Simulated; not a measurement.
Ideal-gas functions of GaH$_{3}$N, SMILES `[NH2][GaH]` radical at 800 K and 1 bar, from a frequency run at PBE0-D4/def2-TZVP.

Molar mass 86.75 g/mol, point group Cs (symmetry number 1), electronic degeneracy 2, moments of inertia 3.367, 48.605, 51.972 u Å². Harmonic wavenumbers (cm⁻¹, unscaled): 226, 482, 484, 682, 737, 1547, 1814, 3592, 3708.

Use S(trans) = R[1.5 ln M + 2.5 ln T − 1.1517]; rotational temperatures θ = 24.2544 K / I; S(rot) = R[ln(√π/σ · √(T³/θAθBθC)) + 1.5]; for each mode x = 1.438777 ν̃/T, S = R[x/(eˣ − 1) − ln(1 − e⁻ˣ)] and H = RT x/(eˣ − 1); 1 cm⁻¹ = 0.0119627 kJ/mol; R = 8.31446 J/(mol·K).

**Question.** By hand: the entropy, in J/(mol·K).

**Answer.** Translation 185.0. Rotation: θ = 7.2036, 0.499, 0.4667 K, giving 98.4. Vibration, mode by mode: 15.86, 9.76, 9.73, 7.12, 6.55, 2.06, 1.40, 0.10, 0.08, in all 52.7. Electronic 5.8. Sum 341.9 J/(mol·K).

**Question.** By hand: H − E and G − E in kJ/mol, counted from the electronic energy.

**Answer.** Zero-point energy ½ × 13272 × 0.0119627 = 79.4; thermal vibration 22.5; translation, rotation and pV give 4 RT = 26.6. H − E = 128.5 kJ/mol, and G − E = 128.5 − 800 × 341.9/1000 = -145.0 kJ/mol.

Vibration gives 15 % of the entropy.

Wall-clock times of runs on this molecule (5 atoms): PBE0-D4/def2-TZVP relaxation, 13 s; PBE0-D4/def2-TZVP vibrational analysis, 37 s. They ran on 2 threads of AMD EPYC 7R13. The hosts were shared, so the times are rough. The program was a development build.
